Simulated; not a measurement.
Task: Excited configurations of Sg II: one electron is placed in a higher orbital outside [Rn] 5f14 6d3 7s1. The ground configuration is [Rn] 5f14 6d3 7s2. Calculated with a radial shooting solver on a logarithmic mesh with Libxc functionals: scalar-relativistic Kohn-Sham, PBE, spin-polarised, spherical densities, point nucleus; open shells are filled with parallel spins first (spin-orbit coupling, left out, can overturn this in heavy ions). Excitation = E - E(ground); binding = E(ion) - E, where the ion is the core of charge +2; n* = 2/sqrt(2 binding) in atomic units, and the quantum defect is n - n*.

outer orbital  excitation (eV)  binding (eV)     n*  quantum defect  eigenvalue (eV)  <r> (bohr)
6f                      12.925         3.835  3.767           2.233           -2.620       7.739
7p                       5.772        10.987  2.226           4.774           -8.286       3.780
7d                      11.307         5.453  3.159           3.841           -4.017       6.497

Estimate the row for 7f.

Result: excitation (eV) 14.082; binding (eV) 2.678; n* 4.508; quantum defect 2.492; eigenvalue (eV) -2.002; <r> (bohr) 13.13. The Delta-SCF ionisation energy is 16.760 eV (NIST Atomic Spectra Database: 17.1 eV, semi-empirical). Self-interaction in the functional shifts the binding energies and quantum defects, so they are the method's values and not measured ones. Open shells are spherical and high-spin; term and fine-structure splittings are not resolved. Spin-orbit splitting is averaged out at the scalar-relativistic level.

Cost: 6 timed runs behind this took 0.44 to 0.53 s of wall time each (median 0.46 s), on one thread (processor not recorded).
